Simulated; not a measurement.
Ts, configuration [Rn] 5f14 6d10 7s2 7p5 (a chosen configuration; the ground configuration is not known). All-electron calculation, scalar-relativistic Kohn-Sham, BLYP, spin-polarised, spherical densities, finite nucleus; open shells are filled with parallel spins first (spin-orbit coupling, left out, can overturn this in heavy ions); Fermi nuclear charge, rms radius 6.13 fm (estimated from 0.836 A^(1/3) + 0.57 fm). Program: a radial shooting solver on a logarithmic mesh with Libxc functionals.

Normalised radial functions P(r) = r R(r), r in bohr:

```
   r/bohr * 6p down (the largest magnitude, 1.18, reaches the edge; | marks zero)
 0.001307                             *
 0.001533                             *
   0.0018                             *
 0.002112                             |*
 0.002458                             |*
 0.002885                             |*
 0.003386                             |*
 0.003973                             |*
 0.004662                             | *
 0.005471                             | *
 0.006421                             |  *
 0.007475                             |  *
 0.008772                             |   *
  0.01029                             |   *
  0.01208                             |    *
  0.01418                             |    *
  0.01664                             |     *
  0.01952                             |     *
  0.02273                             |     *
  0.02667                             |    *
   0.0313                             |   *
  0.03673                             | *
   0.0431                             *
  0.05058                          *  |
  0.05936                       *     |
   0.0691                     *       |
  0.08109                     *       |
  0.09516                       *     |
   0.1117                           * |
    0.131                             |  *
   0.1538                             |       *
   0.1805                             |          *
   0.2101                             |         *
   0.2465                             |   *
   0.2893                         *   |
   0.3395                 *           |
   0.3984             *               |
   0.4676                 *           |
   0.5487                           * |
   0.6388                             |         *
   0.7496                             |                    *
   0.8797                             |                          *
    1.032                             |                          *
    1.211                             |                     *
    1.422                             |               *
    1.668                             |        *
    1.942                             |    *
    2.279                             | *
    2.675                             |*
    3.139                             *
    3.683                             *
    4.322                             *
    5.072                             *
    5.905                             *
    6.929                             *
    8.132                             *
    9.543                             *
```

6p down: eigenvalue -102.84 eV, 4 radial nodes at r = 0.0425, 0.120, 0.268, 0.566 bohr, <r> = 1.02 bohr, 90 % of the charge inside 1.45 bohr.

The calculation behind this took 0.36 s of wall time on one thread (processor not recorded).
